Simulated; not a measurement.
`CN(C)[Si]N` + CH₄ → `C[Si]N(C)C` + NH₃ at 600 K and 1 bar (formal exchange of groups at the Si–N bond).

Gas-phase electronic energies from the program, PBE0-D4/def2-TZVP geometries. CCSD(T)/CBS is the MP2 limit (def2-TZVPP, def2-QZVPP) plus CCSD(T) − MP2 in def2-TZVPP, frozen cores. This one scheme is used for every species. Each species was taken in one conformer, which may not be the lowest.

```csv
species,CCSD(T)/CBS energy (Eh),H − E (kJ/mol),S (J/(mol·K))
`CN(C)[Si]N`,-479.42289,352.2,446.2
CH₄,-40.46206,140.4,215.7
`C[Si]N(C)C`,-463.33839,380.8,449.0
NH₃,-56.50880,112.4,219.5
```

H − E and S are ideal-gas, rigid-rotor, harmonic terms from PBE0-D4/def2-TZVP, for one conformer and one mirror image of each species. 1 Eh = 2625.50 kJ/mol, R = 8.31446 J/(mol·K).

Task: By hand: ΔE, ΔH, ΔS and ΔG.

Result: ΔE = (-463.33839) + (-56.50880) − (-479.42289) − (-40.46206) = 0.03776 Eh = 99.1 kJ/mol. Δ(H − E) = 380.8 + 112.4 − 352.2 − 140.4 = 0.6, so ΔH = 99.7 kJ/mol. ΔS = 449.0 + 219.5 − 446.2 − 215.7 = 6.6 J/(mol·K). ΔG = 99.7 − 600 × (6.6)/1000 = 95.7 kJ/mol.

Task: By hand: the equilibrium constant, and the temperature at which ΔG would vanish if ΔH and ΔS stayed fixed.

Result: log₁₀ K = −ΔG/(RT ln 10) = -8.3. ΔG = 0 at ΔH/ΔS = 15106 K, far beyond where these terms or the molecules hold.

The number of gas molecules stays the same, so ΔS is small and ΔH decides. A doubt of 5 kJ/mol in ΔE shifts log₁₀ K by 0.4 here. Other conformers and mirror images would add mixing entropy, several J/(mol·K) or more a flexible species. These are equilibria of isolated gas molecules and say nothing of rates. Largest T1 diagnostic: 0.014 (customary marks: 0.02 for closed shells, 0.045 for open ones).

Wall times of runs on species here (4 to 14 atoms): PBE0-D4/def2-TZVPP single point (4 runs), 0.25 to 4 s each on 2 to 4 threads; PBE0-D4/def2-TZVP relaxation (4 runs), 0.85 to 41 s each on 2 to 4 threads; MP2/def2-QZVPP single point (2 runs), 33 to 35 s each on 4 threads; CCSD(T)/def2-TZVPP single point (4 runs), 0.55 s to 4.5 min each on 2 to 4 threads. They ran on various AMD EPYC and Arm Neoverse processors (where recorded). Some hosts were shared, so the times are rough. The program was a development build.
